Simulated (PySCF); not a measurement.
Level of theory: B3LYP-D3(BJ)/def2-TZVP run with PySCF. All species are isolated molecules in the gas phase. B3LYP has the VWN-RPA correlation part, as in Gaussian. 

Reference species (SMILES): `C#CC=O` (neutral, multiplicity 1).

```json
{
 "HOMO–LUMO gap": "5.52 eV",
 "LUMO": "-2.43 eV",
 "HOMO": "-7.95 eV",
 "dipole_moment": "2.95 D"
}
```

Changed species: `C=C=C=O`.

Question: Predict the effect on the HOMO–LUMO gap, LUMO, HOMO and dipole moment.

Answer: the HOMO–LUMO gap drops by 1.83 eV, to 3.69 eV; the LUMO falls by 0.54 eV, to -2.97 eV; the HOMO rises by 1.29 eV, to -6.66 eV; the dipole moment decreases by 0.44 D, to 2.51 D.
